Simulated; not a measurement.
Results of a calculation; reference values are marked as such.
Cm, configuration [Rn] 5f7 6d1 7s2 (the NIST ground configuration).

Level of theory: scalar-relativistic Kohn-Sham, BLYP, spin-unpolarised, spherical densities, point nucleus (a radial shooting solver on a logarithmic mesh with Libxc functionals).

Energy parts (hartree):
part                       energy
total                 -31227.0000
kinetic                37518.8688
electron-nucleus      -79766.0668
Hartree                11531.4844
exchange-correlation    -511.2864

Orbitals (lengths in bohr, moments of r in powers of bohr):
orbital  occ.  eigenvalue (hartree)   <1/r>
1s          2             -4740.523   133.4
2s          2             -901.1723   31.43
2p          6             -735.9688   25.51
3s          2             -230.7244   11.53
3p          6             -185.3770   9.879
3d         10             -148.8407   9.118
4s          2             -60.33936   5.041
4p          6             -45.56840   4.376
4d         10             -31.67586   3.952
4f         14             -17.27422   3.613
5s          2             -13.75031   2.307
5p          6              -9.08520   1.975
5d         10              -4.43750   1.652
6s          2              -2.05237  0.9862
6p          6              -0.94558  0.7684
5f          7              -0.24043   1.090
7s          2              -0.16210  0.3273
6d          1              -0.06877  0.4098

The highest occupied level is 6d at -1.871 eV. The density falls to 0.001 e/bohr^3 at r = 5.21 bohr.

The run behind this needed 0.23 s (wall time) on one thread (processor not recorded).
